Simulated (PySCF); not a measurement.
B(H)2(F)(SH2) (BFH₄S), SMILES FB.S (of its parts, which are bonded in the computed structure), neutral, multiplicity 1. Atoms are numbered in the order given.

```xyz
7

B     -0.6916     1.1146     0.0000
H     -1.2651     1.0309     1.0456
H     -1.2651     1.0309    -1.0456
F      0.5175     1.7095     0.0000
S     -0.0282    -1.2926     0.0000
H      0.8906    -1.1690     0.9726
H      0.8906    -1.1690    -0.9726
```

Coordinates come from a B3LYP-D3(BJ)/def2-TZVP optimisation.

Vertical ionisation energy (IE) and electron affinity (EA) in eV. Rows of orbital energies are one-electron estimates. Where ΔSCF, EOM or ADC give a negative EA the extra electron is unbound and the value depends on the basis.

| level | IE | EA |
|---|---|---|
| −ε(HOMO), −ε(LUMO), CAM-B3LYP/def2-TZVPD (PySCF) | 9.71 | -0.20 |
| ADC(2)/aug-cc-pVDZ (PySCF) | 10.44 | -0.51 |

Task: Beyond the first one, list the lowest photoelectron lines from ADC(2)/aug-cc-pVDZ (PySCF 2.14.0) with their pole strengths (two spins summed). (The exact figures need the calculation; the answer reports its results.)

Result: 11.10 eV (1.81), 13.37 eV (1.82), 14.18 eV (1.75), 14.77 eV (1.77), 14.90 eV (1.79).
